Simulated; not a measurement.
Results of a calculation; reference values are marked as such.
All-electron atom: Am+ in [Rn] 5f7 7s1.

Code: a radial shooting solver on a logarithmic mesh with Libxc functionals. Model: Dirac Kohn-Sham, PBE, spin-unpolarised, spherical densities, point nucleus; open shells are shared between the two j in proportion to 2j + 1.

Energy parts (hartree):
total: -30520.6822
kinetic: 38179.6230
electron-nucleus: -79501.6305
Hartree: 11309.7488
exchange-correlation: -508.4235

Orbitals (lengths in bohr, moments of r in powers of bohr):
| orbital | occ. | eigenvalue (hartree) | <r^2> | <r> |
|---|---|---|---|---|
| 1s1/2 | 2 | -4606.267 | 0.0002382 | 0.01299 |
| 2s1/2 | 2 | -870.9592 | 0.003492 | 0.05371 |
| 2p1/2 | 2 | -840.3654 | 0.002391 | 0.04332 |
| 2p3/2 | 4 | -675.0282 | 0.003553 | 0.05398 |
| 3s1/2 | 2 | -222.2335 | 0.02262 | 0.1401 |
| 3p1/2 | 2 | -208.3910 | 0.02027 | 0.1314 |
| 3p3/2 | 4 | -169.9674 | 0.02636 | 0.1505 |
| 3d3/2 | 4 | -148.4596 | 0.01969 | 0.1295 |
| 3d5/2 | 6 | -140.8158 | 0.02130 | 0.1351 |
| 4s1/2 | 2 | -57.81343 | 0.1042 | 0.3036 |
| 4p1/2 | 2 | -51.52924 | 0.1036 | 0.3015 |
| 4p3/2 | 4 | -41.34950 | 0.1304 | 0.3388 |
| 4d3/2 | 4 | -31.47093 | 0.1287 | 0.3342 |
| 4d5/2 | 6 | -29.62090 | 0.1370 | 0.3451 |
| 4f5/2 | 6 | -16.61898 | 0.1282 | 0.3313 |
| 4f7/2 | 8 | -16.12360 | 0.1322 | 0.3367 |
| 5s1/2 | 2 | -13.14325 | 0.4390 | 0.6265 |
| 5p1/2 | 2 | -10.64874 | 0.4738 | 0.6495 |
| 5p3/2 | 4 | -8.14728 | 0.5970 | 0.7292 |
| 5d3/2 | 4 | -4.51717 | 0.7440 | 0.8092 |
| 5d5/2 | 6 | -4.14525 | 0.7966 | 0.8373 |
| 5f5/2 | 3 | -0.34344 | 2.207 | 1.323 |
| 5f7/2 | 4 | -0.30081 | 2.420 | 1.377 |
| 6s1/2 | 2 | -2.09024 | 2.157 | 1.389 |
| 6p1/2 | 2 | -1.37027 | 2.730 | 1.557 |
| 6p3/2 | 4 | -0.98063 | 3.729 | 1.817 |
| 7s1/2 | 1 | -0.33240 | 15.55 | 3.723 |

The highest occupied level is 5f7/2 at -8.185 eV. For comparison, the ionisation energy in NIST's Atomic Spectra Database is 11.7 eV (semi-empirical). In exact Kohn-Sham theory the highest level is minus the ionisation energy, but local and semilocal functionals leave it too shallow, through self-interaction and a potential that decays too fast; potentials with the right tail come closer. The density falls to 0.001 e/bohr^3 at r = 4.54 bohr. Summed over all electrons, <r^2> = 73.04 bohr^2, which gives a Langevin (diamagnetic) susceptibility term of -57.8 x 10^-6 cm^3/mol.

Beside tabulated values, note that spin-unpolarised runs miss the spin-polarisation part of the exchange energy of open shells.

The calculation behind this took 0.21 s of wall time on one thread (processor not recorded).
